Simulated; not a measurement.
Results of a calculation; reference values are marked as such.
All-electron atom: Cr2+ in [Ne] 3s1.75 3p6 3d4 4f0.25 (fractional occupations, a model configuration). Level of theory: scalar-relativistic Kohn-Sham, PBE, spin-polarised, spherical densities, finite nucleus; open shells are filled with parallel spins first; Fermi nuclear charge, rms radius 3.6452 fm (a radial shooting solver on a logarithmic mesh with Libxc functionals).

Normalised radial functions P(r) = r R(r), r in bohr:

r,2p down,3p up
0.005027,0.0109,0.0040
0.006758,0.0191,0.0070
0.009086,0.0331,0.0121
0.01212,0.0561,0.0206
0.01629,0.0957,0.0351
0.02191,0.1608,0.0589
0.02945,0.2644,0.0968
0.03928,0.4177,0.1524
0.05281,0.6440,0.2336
0.071,0.9454,0.3390
0.0947,1.2919,0.4533
0.1273,1.6415,0.5502
0.1712,1.8755,0.5670
0.2302,1.8680,0.4301
0.307,1.5721,0.1065
0.4127,1.0549,-0.3777
0.5549,0.5316,-0.8528
0.746,0.1860,-1.0993
0.995,0.0425,-1.0112
1.338,0.0051,-0.6840
1.799,0.0003,-0.3326
2.418,0.0000,-0.1091
3.225,0.0000,-0.0229
4.336,0.0000,-0.0024
5.83,0.0000,-0.0001
7.776,0.0000,0.0000
10.45,0.0000,0.0000
14.06,0.0000,0.0000
18.9,0.0000,0.0000

2p down: eigenvalue -584.75 eV, 0 radial nodes, <r> = 0.260 bohr, 90 % of the charge inside 0.426 bohr. 3p up: eigenvalue -71.388 eV, 1 radial node at r = 0.330 bohr, <r> = 0.949 bohr, 90 % of the charge inside 1.46 bohr.

Timing: the run behind this needed 0.22 s (wall time) on one thread of Intel Xeon Platinum 8488C. The host was shared with other jobs, which can slow a run.
